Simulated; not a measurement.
Pm II, 60 electrons, occupied as [Xe] 4f6 (not the ground configuration). Method: scalar-relativistic Kohn-Sham, LDA (Slater exchange, Perdew-Wang correlation), spin-polarised, spherical densities, finite nucleus; open shells are filled with parallel spins first (spin-orbit coupling, left out, can overturn this in heavy ions); Fermi nuclear charge, rms radius 4.962 fm; computed with a radial shooting solver on a logarithmic mesh with Libxc functionals.

Local quantities along the radius. ELF = 1/(1 + alpha^2) is the electron localisation function; alpha = (tau - tau_W)/tau_unif compares the Pauli kinetic energy density with that of the uniform gas (summed over spins). tau is taken from the large components.

r (bohr)    ELF    alpha
0.00096   0.999  0.02392
0.001312  0.999  0.02443
0.001777  0.999  0.02576
0.002428  0.999  0.02836
0.003317  0.999  0.03293
0.004496  0.998  0.04062
0.006142  0.997  0.05486
0.008324  0.993  0.08171
0.01137   0.981   0.1409
0.01541   0.928   0.2789
0.02106   0.715   0.6315
0.02877   0.387    1.259
0.03899   0.355    1.347
0.05326   0.614   0.7922
0.07218   0.745   0.5843
0.09861   0.547   0.9102
0.1336    0.338    1.400
0.1826    0.625   0.7744
0.2494    0.731   0.6060
0.338     0.288    1.571
0.4618    0.451    1.104
0.6259    0.737   0.5981
0.8551    0.474    1.054
1.159     0.335    1.409
1.583     0.618   0.7862
2.163     0.543   0.9173
2.931     0.147    2.409
4.005     0.010    9.713
5.427     0.002    24.90
7.414     0.000    60.39
10.05     0.000    213.2

On this mesh the ELF has minima near r = 0.033, 0.13, 0.39, 1.00 bohr, which separate the shells, and maxima near 0.072 (0.75), 0.21 (0.74), 0.63 (0.74), 1.8 (0.64).

The calculation behind this needed 0.28 s (wall time) on one thread (processor not recorded).
